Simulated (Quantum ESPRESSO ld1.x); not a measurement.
All-electron atom: Cm4+ in [Rn] 5f6. Calculated with ld1.x of Quantum ESPRESSO 7.5: Dirac Kohn-Sham, BP86, spin-unpolarised, spherical densities, point nucleus; open shells fill j = l - 1/2 first.

Unscreened Slater integrals over Kohn-Sham orbitals (eV). Large and small components are both included. Empty in this configuration: 5f7/2.

integral,value
"F0(5f5/2,5f5/2)",21.647
"F2(5f5/2,5f5/2)",10.834
"F4(5f5/2,5f5/2)",7.0921
"F0(5f5/2,6p3/2)",16.760
"F2(5f5/2,6p3/2)",7.2838
"G2(5f5/2,6p3/2)",4.4535
"G4(5f5/2,6p3/2)",3.3627
"F0(5f5/2,6p1/2)",18.440
"G2(5f5/2,6p1/2)",6.1996
"F0(5f5/2,6s1/2)",19.608
"G3(5f5/2,6s1/2)",6.1043
"F0(5f5/2,5f7/2)",21.405
"F2(5f5/2,5f7/2)",10.706
"F4(5f5/2,5f7/2)",7.0041
"G2(5f5/2,5f7/2)",10.691
"G4(5f5/2,5f7/2)",6.9963
"G6(5f5/2,5f7/2)",5.1405
"F0(6p3/2,6p3/2)",14.706
"F2(6p3/2,6p3/2)",8.1065
"F0(6p3/2,6p1/2)",15.602
"G2(6p3/2,6p1/2)",8.0122
"F0(6p3/2,6s1/2)",16.155
"G1(6p3/2,6s1/2)",9.5263
"F0(6p3/2,5f7/2)",16.663
"F2(6p3/2,5f7/2)",7.3486
"G2(6p3/2,5f7/2)",4.6305
"G4(6p3/2,5f7/2)",3.4748
"F0(6p1/2,6p1/2)",16.785
"F0(6p1/2,6s1/2)",17.540
"G1(6p1/2,6s1/2)",12.113
"F0(6p1/2,5f7/2)",18.307
"G4(6p1/2,5f7/2)",4.6378
"F0(6s1/2,6s1/2)",18.443
"F0(6s1/2,5f7/2)",19.446
"G3(6s1/2,5f7/2)",6.2046
"F0(5f7/2,5f7/2)",21.171
"F2(5f7/2,5f7/2)",10.588
"F4(5f7/2,5f7/2)",6.9252
"F6(5f7/2,5f7/2)",5.0870

Timing: the run behind this needed 0.98 s of wall time on one thread of Intel Xeon at 2.6 GHz. The host was shared with other jobs.
